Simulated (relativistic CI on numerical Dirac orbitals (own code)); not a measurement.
**Slater and spin-orbit integrals, Cm XLVIII**

Method of calculation: Dirac-Coulomb-Breit CI, orbitals from a KLI potential per configuration, a model potential for QED, unscaled Slater integrals (own radial code, finite nucleus).

Slater integrals F^k, G^k are unscaled and averaged over j, outside the closed core [Ar] 3d10; ζ comes from projecting the Hamiltonian with its Breit term on Σ l·s of the shell.

- 4s2.4p6.4d10.4f3: F^2(4f,4f) = 376600, F^4(4f,4f) = 247110, F^6(4f,4f) = 181260, ζ(4f) = 43233 cm⁻¹; <r>(4f) = 0.2828, <r^2>(4f) = 0.09076 (bohr units).
- 4s2.4p6.4d9.4f4: ζ(4d) = 208210, F^2(4f,4f) = 376050, F^4(4f,4f) = 246730, F^6(4f,4f) = 180980, F^2(4d,4f) = 330270, F^4(4d,4f) = 214280, G^1(4d,4f) = 331330, G^3(4d,4f) = 230620, G^5(4d,4f) = 170080, ζ(4f) = 42945 cm⁻¹; <r>(4d) = 0.305, <r^2>(4d) = 0.1065, <r>(4f) = 0.2831, <r^2>(4f) = 0.09099 (bohr units).
- 4s2.4p6.4d10.4f2.5s: F^2(4f,4f) = 379050, F^4(4f,4f) = 248810, F^6(4f,4f) = 182540, ζ(4f) = 43888, G^3(4f,5s) = 48462 cm⁻¹; <r>(4f) = 0.2812, <r^2>(4f) = 0.08973, <r>(5s) = 0.5052, <r^2>(5s) = 0.2853 (bohr units).

Averages of the first 10 configurations, taken without configuration mixing, which lowers the lowest level and can move excited configurations by several eV; other configurations of the list can lie among them:

```csv
Configuration,Parity,States,Average energy above the lowest level (eV)
4s2.4p6.4d10.4f3,odd,364,41.9
4s2.4p6.4d9.4f4,even,10010,408.2
4s2.4p6.4d10.4f2.5s,even,182,501.5
4s2.4p5.4d10.4f4,odd,6006,843.8
4s2.4p6.4d10.4f2.5p,odd,546,671.7
4s2.4p6.4d10.4f.5s2,odd,14,978.0
4s.4p6.4d10.4f4,even,2002,1250.5
4s2.4p6.4d10.4f.5s.5p,even,168,1144.0
4s2.4p6.4d10.4f2.5d,even,910,856.8
4s2.4p6.4d9.4f3.5s,odd,7280,863.7
```

Cost: the run behind this took 2.6 s of wall time on one thread (processor not recorded).
